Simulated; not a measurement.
An input meant for Cu(PH3)(CN) (CH3CuNP) (charge 0, singlet; atoms displaced at random, 0.15 Å in each coordinate).

```yaml
crystal:
  periodic: [false, false, false]
  atoms:
    - {symbol: Cu, position_ang: [0.210393, 0.035387, -0.905481]}
    - {symbol: P, position_ang: [-0.019943, 0.159083, 1.211844]}
    - {symbol: H, position_ang: [-1.024589, -0.640094, 1.891085]}
    - {symbol: H, position_ang: [-0.159682, 1.318811, 1.877457]}
    - {symbol: H, position_ang: [1.302784, -0.407263, 2.027506]}
    - {symbol: C, position_ang: [0.068257, 0.177912, -2.857411]}
    - {symbol: N, position_ang: [0.035668, 0.106022, -3.762835]}
basis:
  gaussian: {orbitals: def2-SVP}
total_charge: 1
magnetization: {spin_polarized: true, initial_magnetization: 2}
hamiltonian: {xc: {name: LC-wPBE}}
output: {forces: true}
```

```sh
$ dft run in.yaml --threads 4 --pin off --events-out ev --progress --plain --max-ram 3916MiB
```

Task: Predict how the program answers.

Result: The program refused the input. The number of unpaired electrons doesn't fit the electron count.
```
Error: a molecule whose nuclei and cores have a total charge of 60 cannot have a net charge of 1 together with 2 unpaired electrons
```

Cost: the run behind this (7 atoms in its input) lasted 0.05 s of wall time on 4 threads of Arm Neoverse V1. The host was shared, and the program was a development build.
